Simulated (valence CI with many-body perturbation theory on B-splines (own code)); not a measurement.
**Sensitivity of CI+MBPT for No88+**

Calculated by relativistic CI+MBPT: four valence electrons over a frozen Dirac-Fock core [Ne], radial functions for each j: 6 s, 6 p, 5 d, 3 f, 1 g, with the one-electron correlation potential Σ1 (screened to all orders), the two-electron term Σ2, the three-electron term Σ3, Breit, model QED; selected single and double excitations, second order for the rest, scaled by the run's own slope (own B-spline code, finite nucleus).

The last digits are not significant, and no measured levels were compared; by estimate large intervals hold to a few tenths of a per cent, small ones and those within an open d or f shell to about a per cent.

The reference run has the lowest level (3s^2 3p1/2^2) J=0 and an ionisation energy of 14953.3 eV. Its largest variational space holds 9961 state functions.

Levels are named by their leading jj configuration (3d3/2^4 stands for four electrons in 3d with j = 3/2), which in mixed levels can hold well under half, so a name can repeat and another be missing.

Changed runs:
A. Breit term on → off; QED terms on → off
B. scale of Σ2 1 → 0.8
C. correlating orbitals by l 3 3 3 2 1 → 6 3 4 1 0
D. size limit of the variational space 10000 → 300; second order for the rest on → off (bad on purpose)

Excitation energies of the reference run in cm⁻¹, and shifts in cm⁻¹:

```csv
Level,Reference,A,B,C,D
(3s^2 3p1/2 3p3/2) J=1,14275900,+162456,-582,-134,+3347
(3s^2 3p1/2 3p3/2) J=2,14375500,+174264,-525,+121,+4981
(3s 3p1/2^2 3p3/2) J=2,16639900,+170584,-332,+5.9,+5835
(3s 3p1/2^2 3p3/2) J=1,16897300,+171602,-12,+194,+5229
(3s^2 3p1/2 3d3/2) J=2,16946100,+213603,-89,+334,+5138
(3s^2 3p1/2 3d3/2) J=1,17601400,+190138,+1357,+1121,+6366
(3s 3p1/2^2 3d3/2) J=1,19372100,+194754,+282,+412,+2884
(3s 3p1/2^2 3d3/2) J=2,19469500,+204302,+340,+683,+5943
(3s^2 3p1/2 3d5/2) J=2,20064900,+249873,+412,+522,+5407
(3s^2 3p1/2 3d5/2) J=3,20097600,+268943,+243,+844,+4569
(3s 3p1/2^2 3d5/2) J=3,22436400,+260151,+664,+599,+2941
(3s 3p1/2^2 3d5/2) J=2,22618200,+251445,+699,+1123,+6520
Ionisation energy (eV),14953.3,+39.3,-0.095,-0.064,-0.024
```

Cost: 5 timed runs behind this took 5.8 to 11 s of wall time each (median 10 s), on one thread of Arm Neoverse V2. The hosts were shared with other jobs.
